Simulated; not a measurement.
These are the eigenvalues of the occupied orbitals of an atom or ion with whole-number occupations (eV). All-electron calculation, non-relativistic Kohn-Sham, r2SCAN, spin-polarised, spherical densities, point nucleus; meta-GGA in the generalised Kohn-Sham scheme. Program: a radial shooting solver on a logarithmic mesh with Libxc functionals.

1s down: -98299.45
1s up: -98299.44
2s up: -17041.34
2s down: -17041.30
2p up: -16473.52
2p down: -16473.49
3s up: -4290.942
3s down: -4290.579
3p up: -4014.766
3p down: -4014.440
3d up: -3499.644
3d down: -3499.407
4s up: -1085.996
4s down: -1085.935
4p up: -958.3831
4p down: -958.3033
4d up: -721.2420
4d down: -721.1085
4f up: -394.7619
4f down: -394.4996
5s up: -243.8254
5s down: -242.5334
5p up: -194.9348
5p down: -193.5289
5d up: -109.9845
5d down: -108.3485
6s up: -44.3432
6s down: -42.8486
6p up: -30.6880
6p down: -29.2505
5f up: -16.7923
6d up: -11.2599
7d up: -3.4920

Which element is it, and in what charge state? The configuration may be excited. Open shells, if any, are filled with parallel spins first.

Answer. Z = 91, protactinium, charge +1: Pa+ in [Rn] 5f2 6d1 7d1. The list shows which subshells hold electrons but not how many an open one holds; the 1s level, -3612.4 hartree, gives Z - s = 85.0 by -(Z - s)^2/2, which with screening narrows Z to a few neighbours, and the depths of the outer levels then fix element, charge and occupations together.

Timing: the run behind this took 0.32 s (wall time) on one thread (processor not recorded).
